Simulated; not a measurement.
Reactions of ClHOSi, SMILES `O[Si]Cl`.

Isolated molecules relaxed with PBE0-D4/def2-TZVP; ΔE leaves out vibrations. CCSD(T)/CBS is the MP2 limit (def2-TZVPP, def2-QZVPP) plus CCSD(T) − MP2 in def2-TZVPP, frozen cores. Small cases extrapolate CCSD(T) itself. No spin–orbit coupling; open shells (•) take unrestricted orbitals. Spin–orbit coupling would lower the free atoms: a little for Cl, O, Si. For Br outer-core shells are correlated without core-valence functions, so the limit isn't a true one: a few kJ/mol of doubt a bond, and 10 to 20 or more in all where bonds break to atoms. Scalar relativity is left out up to krypton. One conformer a species, not always the lowest.

```csv
reaction,HF/CBS(def2) (kJ/mol)
`O[Si]Cl` + H–F → `O[Si]F` + HCl,-55
`O[Si]Cl` + NH₃ → `N[Si]Cl` + H₂O,36
`O[Si]Cl` + silanol → `O[Si]O[SiH3]` + HCl,-25
`O[Si]Cl` → Cl• + H• + O• + Si•,963
`O[Si]Cl` + H₂ → `[SiH]Cl` + H₂O,131
`O[Si]Cl` + CH₃SH → `CS[Si]O` + HCl,55
`O[Si]Cl` + HBr → `Cl[Si]Br` + H₂O,29
`O[Si]Cl` + CH₃SH → `CS[Si]Cl` + H₂O,71
`O[Si]Cl` + tert-butanol → `CC(C)(C)O[Si]Cl` + H₂O,11
`O[Si]Cl` + NH₃ → `N[Si]O` + HCl,41
```

Question: Give the CCSD(T)/CBS values in the same order. (Estimate.)

Answer: Computed: -40, 30, -18, 1414, 145, 38, 15, 40, -5, 43 kJ/mol.

Largest T1 diagnostic: 0.015, for `O[Si]F`.

Extrapolated directly: `O[Si]Cl` + H–F → `O[Si]F` + HCl; `O[Si]Cl` + NH₃ → `N[Si]Cl` + H₂O; `O[Si]Cl` → Cl• + H• + O• + Si•; `O[Si]Cl` + H₂ → `[SiH]Cl` + H₂O; `O[Si]Cl` + CH₃SH → `CS[Si]O` + HCl; `O[Si]Cl` + CH₃SH → `CS[Si]Cl` + H₂O; `O[Si]Cl` + NH₃ → `N[Si]O` + HCl.

Wall-clock times of runs on species here (2 to 16 atoms): PBE0-D4/def2-TZVPP single point (19 runs), 0.05 to 6 s each on 2 to 4 threads, plus one NVIDIA H100 GPU for one of the runs; CCSD(T)/def2-QZVPP single point (16 runs), 0.15 s to 6.5 min each on 2 to 4 threads, plus one NVIDIA H100 GPU for 5 of the runs. They ran on various AMD EPYC, Arm Neoverse and Intel Xeon processors (where recorded). Some hosts and some GPUs were shared with other jobs. The program was a development build.
